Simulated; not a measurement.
Reactions of `NB(Cl)Cl`.

Program: an electronic-structure code. Geometries: PBE0-D4/def2-TZVP. ΔE: electronic, gas phase. CBS: MP2 limit from def2 TZ/QZ plus the TZ coupled-cluster correction, frozen cores. This one scheme is used for every species. Functionals use def2-TZVPP. B3LYP here is the variant with VWN-RPA as its local correlation; programs differ in this. Elements past krypton have def2 core potentials. For Cd, Ge, In outer-core shells are correlated without core-valence functions, which leaves a few kJ/mol of doubt a bond. Scalar relativity is left out up to krypton. One conformer a species, not always the lowest.

```
                                                               reaction  B3LYP-D4 (kJ/mol)  CCSD(T)/CBS(def2) (kJ/mol)
  `NB(Cl)Cl` + `[SiH3]N[SiH](Cl)Cl` → `ClB(Cl)Cl` + `N[SiH](Cl)N[SiH3]`                 83                          82
`NB(Cl)Cl` + `[F][GeH2][O][GeH3]` → `NB(Cl)[O][GeH3]` + `[F][GeH2][Cl]`                -62                         -56
  `NB(Cl)Cl` + `[SiH3][O][Cd][Cl]` → `[SiH3]OB(Cl)Cl` + `[NH2][Cd][Cl]`                 22                          23
                                     `NB(Cl)Cl` + NH₃ → `NB(N)Cl` + HCl                -11                          -9
                  `NB(Cl)Cl` + `CC(C)(C)CO` → `NB(Cl)CO` + `CC(C)(C)Cl`                 86                          91
                  `NB(Cl)Cl` + `OCC(F)(F)F` → `FC(F)(F)COB(Cl)Cl` + NH₃                  0                           0
          `NB(Cl)Cl` + `O[SiH2][SiH2]F` → `NB(O)Cl` + `F[SiH2][SiH2]Cl`                -52                         -51
        `NB(Cl)Cl` + `[SiH3][O][InH2]` → `NB(Cl)O[SiH3]` + `[Cl][InH2]`               -109                        -101
```

Largest T1 diagnostic: 0.015, for `[SiH3][O][InH2]`.

Wall times of runs on species here (2 to 18 atoms): PBE0-D4/def2-TZVPP single point (24 runs), 0.2 to 12 s each on 2 to 4 threads, plus one NVIDIA H100 GPU for 2 of the runs; PBE0-D4/def2-TZVP vibrational analysis (18 runs), 1.5 s to 2.9 min each on 2 to 4 threads, plus one NVIDIA H100 GPU for one of the runs. They ran on various AMD EPYC, Arm Neoverse and Intel Xeon processors (where recorded). Some hosts and some GPUs were shared, so the times are rough. The program was a development build.
